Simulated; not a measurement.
## Ligand exchange: SiH2(SiH3)F + B(CH3)2(NH2) → SiH2(NH2)(SiH3) + B(CH3)2F

Species: SiH2(SiH3)F, singlet; B(CH3)2(NH2), singlet; SiH2(NH2)(SiH3), singlet; B(CH3)2F, singlet. The partners trade F for NH2: Si–F and B–NH2 bonds give way to Si–NH2 and B–F.

Shapes, held fixed at every level: PBE0-D4/def2-TZVP. Flexible molecules stand in one conformer, not always the lowest. Programs: an electronic-structure code. Electronic energies: no zero-point or thermal term.

```
                level                    kind  ΔE (kJ/mol)  less CCSD(T)/CBS estimate
    PBE-D4/def2-TZVPP                     GGA        +58.1                       -3.8
r2SCAN0-D4/def2-TZVPP           global hybrid        +57.1                       -4.8
   wB97M-V/def2-TZVPP  range-separated hybrid        +57.6                       -4.3
    B2PLYP/def2-TZVPP           double hybrid        +60.5                       -1.4
       MP2/def2-TZVPP     perturbation theory        +61.5                       -0.4
        CCSD/def2-SVP   coupled cluster or CI        +52.3                       -9.6
      CCSD/def2-TZVPP   coupled cluster or CI        +59.2                       -2.7
 CCSD(T)/CBS estimate   coupled cluster or CI        +61.9                        0.0
```

The highest level, CCSD(T)/CBS estimate, gives ΔE = +61.9 kJ/mol; the levels span +52.3 to +61.9. The column of differences is taken from that level and isn't an error. No measured value is set beside it here. The CBS estimate extrapolates MP2 from def2-TZVPP and def2-QZVPP and adds CCSD(T) − MP2 in the triple-zeta set, cores frozen.

Run times: 27 of the runs behind this (inputs of 8 to 12 atoms) needed 1.1 s to 3.2 min of wall time each (median 6 s), on 2 to 4 threads of Arm Neoverse V2 (where recorded), plus one NVIDIA H100 GPU for one of the runs. Of these: PBE-D4/def2-TZVPP single point (4 runs), 1.2 to 6 s each on 2 to 4 threads; PBE0-D4/def2-TZVP vibrational analysis (3 runs), 40 s to 3.2 min each on 2 to 4 threads. This isn't a like-for-like benchmark. Some hosts and some GPUs were shared, and the program was a development build.
